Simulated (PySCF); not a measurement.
## NMR parameters of Tc(SiF3)(CO)5

Tc(SiF3)(CO)5, C5F3O5SiTc, point group C1.

Bonds: Tc1-Si2 2.466 Å, Tc1-C6 1.985 Å, Tc1-C8 1.989 Å, Tc1-C10 1.987 Å, Tc1-C12 1.987 Å, Tc1-C14 1.989 Å, Si2-F3 1.622 Å, Si2-F4 1.622 Å, Si2-F5 1.622 Å, C6-O7 1.139 Å, C8-O9 1.137 Å, C10-O11 1.137 Å, C12-O13 1.137 Å, C14-O15 1.137 Å.

GIAO calculations in PySCF 2.14 on the PBE0-D3(BJ)/def2-SVP structure: isolated species, scalar relativity only through the core potential, equivalent atoms averaged; basis pcSseg-1 (def2-TZVP on Tc).

Task: Give the isotropic shieldings (ppm) with B3LYP, PBE0.

Result: 
```
             atoms                environment   B3LYP   PBE0
               Si2  silicon bonded to 3 F, Tc   336.6  347.9
          F3/F4/F5      fluorine bonded to Si   249.5  252.5
    O9/O11/O13/O15         oxygen bonded to C  -100.2  -99.0
                O7         oxygen bonded to C   -95.3  -94.6
    C8/C10/C12/C14     carbon bonded to O, Tc   -34.9  -30.1
                C6     carbon bonded to O, Tc   -34.5  -30.1
HOMO–LUMO gap (eV)                          –    6.02   6.49
```

Task: And the chemical shifts, against references computed in the same way?

Result: 
```csv
atoms,"nucleus, reference",B3LYP,PBE0
Si2,"²⁹Si, TMS",1.2,4.1
F3/F4/F5,"¹⁹F, CFCl3",-77.6,-75.3
O9/O11/O13/O15,"¹⁷O, H2O",434.2,433.5
O7,"¹⁷O, H2O",429.4,429.2
C8/C10/C12/C14,"¹³C, TMS",214.1,214.5
C6,"¹³C, TMS",213.7,214.5
```

Task: Which part of the shielding of Si2 depends on the functional?

Result: Diamagnetic: B3LYP 875, PBE0 875 ppm; paramagnetic: B3LYP -538, PBE0 -527 ppm. The diamagnetic part, set mainly by inner electrons, hardly moves; the paramagnetic part goes with low-lying magnetically allowed excitations and carries the spread.

Tc is described by an effective core potential, so it has no shielding of its own here; spin–orbit effects on the atoms bonded to it, which can be large, are absent, and the values of these neighbours are rough. Unscaled 19F shifts against computed CFCl3 carry errors that often reach 10 to 50 ppm. Unscaled 17O shifts of doubly bonded oxygen tend to come out too high, by tens of ppm or more. Experimental scales use liquid or dissolved standards, which lie at an offset from isolated H2O (liquid H2O: subtract about 36 ppm).

Wall times with 15 atoms in the input: B3LYP/pcSseg-1 Tc:def2-TZVP NMR shielding, 39 s; PBE0/pcSseg-1 Tc:def2-TZVP NMR shielding, 56 s. They ran on 2 threads of Intel Xeon 6975P-C. This isn't a like-for-like benchmark. The hosts were shared with other jobs.
